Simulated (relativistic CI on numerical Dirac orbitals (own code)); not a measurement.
Fl67+: sensitivity of the levels to the model

Base calculation: Dirac-Coulomb-Breit CI, KLI orbitals optimised for each configuration, a model potential for QED, unscaled Slater integrals.

Configuration list (outside the closed core [Ar] 3d10): 4s2.4p6.4d10.4f, 4s2.4p6.4d9.4f2, 4s2.4p5.4d10.4f2, 4s2.4p6.4d10.5s, 4s2.4p6.4d10.5p, 4s.4p6.4d10.4f2, 4s2.4p6.4d9.4f.5s, 4s2.4p6.4d10.5d, 4s2.4p6.4d9.4f.5p, 4s2.4p6.4d10.5f, 4s2.4p6.4d10.5g, 4s2.4p5.4d10.4f.5s, 4s2.4p6.4d10.6s, 4s2.4p6.4d9.4f.5f, 4s2.4p6.4d10.6p, 4s2.4p6.4d10.6d, 4s2.4p6.4d10.6f, 4s.4p6.4d10.5s2, 4s2.4p6.4d10.7s, 4s2.4p6.4d10.7d, 4s2.4p6.4d10.8s, 4s.4p6.4d10.4f.5p. Double excitations out of closed p, d and f shells are left out; levels of such configurations are missing from the list, as are those of other unlisted configurations, and high levels can miss mixing partners.

The lowest level and the first level of each name with at least 55 % of one term (blank where a level has no safe partner in the second run):

```
                  Level  Base (eV)  Shift (eV)
4s2.4p6.4d10.4f 2F°_5/2      0.000       0.000
4s2.4p6.4d10.4f 2F°_7/2     51.380       0.000
 4s2.4p6.4d9.4f2 4F_3/2    395.296      -2.091
4s2.4p6.4d9.4f2 4K_15/2    447.838      -2.091
4s2.4p6.4d9.4f2 2L_17/2    455.958      -2.091
4s2.4p6.4d9.4f2 2K_15/2    471.580      -2.091
4s2.4p6.4d9.4f2 2I_13/2    473.716      -2.091
4s2.4p6.4d9.4f2 4K_17/2    498.765      -2.091
4s2.4p6.4d9.4f2 4I_15/2    509.086      -2.091
```

At this charge energies of transitions that change n are usually good to better than 1 %, and those within a shell (Δn = 0) to a few per cent.

Task: One thing was changed in a second run, which moved the levels as shown. Which?
A. QED terms removed
B. one mean potential for all configurations
C. Breit term removed
D. configuration mixing switched off
E. P86 correlation estimate

Result: E. P86 correlation estimate. A correlation estimate moves all levels of a configuration together before mixing; mixed levels move by a weighted share.

LS names give the leading component of a level, which can be under half, so a name can repeat, a term be missing and a line seem to break the LS rules.

Run times: two timed runs behind this needed 2.1 s of wall time each, on one thread of Arm Neoverse V1. The hosts were shared with other jobs.
